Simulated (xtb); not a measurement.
Someone meant to get the GFN2-xTB (xtb) equilibrium energy and harmonic frequencies of BF3, charge -1, doublet, starting from a GFN2-xTB geometry (a state made from the parent by changing its charge; the spin is typed, not shown lowest), atoms displaced at random by about 0.06 Å a coordinate.

The xtb input:
```
$ xtb mol.xyz --gfn 2 --chrg -1 --uhf 1 --hess --json

# file mol.xyz
4

B     -0.06408297     0.17274275     0.35918886
F     -1.27797736    -0.60200601     0.14874446
F      0.03018202     1.04915515    -0.83689232
F      1.13641948    -0.68410186     0.24815913
```

What the program printed (banner, timings and long lists left out):

```
   ID    Z sym.   atoms
    1    5 B      1
    2    9 F      2-4

           -------------------------------------------------
          |                Calculation Setup                |
           -------------------------------------------------

           -------------------------------------------------
          |                 G F N 2 - x T B                 |
           -------------------------------------------------

          ...................................................
          :                      SETUP                      :
          :.................................................:
          :  # basis functions                  16          :
          :  # atomic orbitals                  16          :
          :  # shells                            8          :
          :  # electrons                        25          :
          :  max. iterations                   250          :
          :  Hamiltonian                  GFN2-xTB          :
          :  restarted?                      false          :
          :  GBSA solvation                  false          :
          :  PC potential                    false          :
          :  electronic temp.          300.0000000     K    :
          :  accuracy                    1.0000000          :
          :  -> integral cutoff          0.2500000E+02      :
          :  -> integral neglect         0.1000000E-07      :
          :  -> SCF convergence          0.1000000E-05 Eh   :
          :  -> wf. convergence          0.1000000E-03 e    :
          :  Broyden damping             0.4000000          :
          :  net charge                         -1          :
          :  unpaired electrons                  1          :
          ...................................................

 iter      E             dE          RMSdq      gap      omega  full diag
   1    -15.6048162 -0.156048E+02  0.976E+00    9.93       0.0  T
   2    -15.7126450 -0.107829E+00  0.556E+00   10.22       1.0  T
   3    -15.7169059 -0.426089E-02  0.195E+00   10.52       1.0  T
   4    -15.7175930 -0.687073E-03  0.405E-01   10.75       1.0  T
   5    -15.7162027  0.139027E-02  0.569E-01   10.64       1.0  T
   6    -15.7178696 -0.166686E-02  0.111E-01   10.70       1.0  T
   7    -15.7179413 -0.717588E-04  0.297E-02   10.70       1.7  T
   8    -15.7179447 -0.331752E-05  0.537E-03   10.71       9.3  T
   9    -15.7179448 -0.118384E-06  0.749E-04   10.71      66.8  T
[...]
         :: total energy             -15.706498641268 Eh    ::
[...]
          :  imag. cutoff                  -20.0000000 cm⁻¹ :
          :.................................................:

    mode    ω/cm⁻¹     T·S(HO)/kcal·mol⁻¹    T·S(FR)/kcal·mol⁻¹   T·S(vib)
   ------------------------------------------------------------------------
   ------------------------------------------------------------------------

   temp. (K)  partition function   enthalpy   heat capacity  entropy
                                   cal/mol     cal/K/mol   cal/K/mol   J/K/mol
 298.15  VIB   1.98                  844.694      6.884      4.192
         ROT  0.436E+05              888.752      2.981     24.211
         INT  0.864E+05             1733.446      9.865     28.404
         TR   0.540E+27             1481.254      4.968     38.542
         TOT                        3214.7003    14.8332    66.9460   280.1021

       T/K    H(0)-H(T)+PV         H(T)/Eh          T*S/Eh         G(T)/Eh
   ------------------------------------------------------------------------
    298.15    0.512295E-02    0.127022E-01    0.318082E-01   -0.191060E-01
   ------------------------------------------------------------------------

         :::::::::::::::::::::::::::::::::::::::::::::::::::::
         ::                  THERMODYNAMIC                  ::
         :::::::::::::::::::::::::::::::::::::::::::::::::::::
         :: total free energy         -15.725604673867 Eh   ::
         ::.................................................::
         :: total energy              -15.706498641919 Eh   ::
         :: zero point energy           0.007579220759 Eh   ::
         :: G(RRHO) w/o ZPVE           -0.026685252707 Eh   ::
         :: G(RRHO) contrib.           -0.019106031948 Eh   ::
         :::::::::::::::::::::::::::::::::::::::::::::::::::::

           -------------------------------------------------
          | TOTAL ENERGY              -15.706498641919 Eh   |
          | TOTAL ENTHALPY            -15.693796470142 Eh   |
          | TOTAL FREE ENERGY         -15.725604673867 Eh   |
          | GRADIENT NORM               0.027688375442 Eh/α |
          | HOMO-LUMO GAP              10.708633038241 eV   |
           -------------------------------------------------
########################################################################
[WARNING] Runtime exception occurred
-1- hessian_numhess: Hessian on incompletely optimized geometry!
########################################################################

normal termination of xtb
```

Task: Why isn't this the intended calculation, and what should change?

Result: --hess was run on a geometry that wasn't optimised. The run ends without an error, but with the wrong result: -15.70650 Eh against -15.70824 Eh for the correct input (1.09 kcal/mol). Signs: gap 10.71 eV in place of 12.44 eV; gradient norm 0.028 Eh/bohr in place of 0.000 Eh/bohr. Mend: use --ohess.
```diff
-$ xtb mol.xyz --gfn 2 --chrg -1 --uhf 1 --hess --json
+$ xtb mol.xyz --gfn 2 --chrg -1 --uhf 1 --ohess --json
```
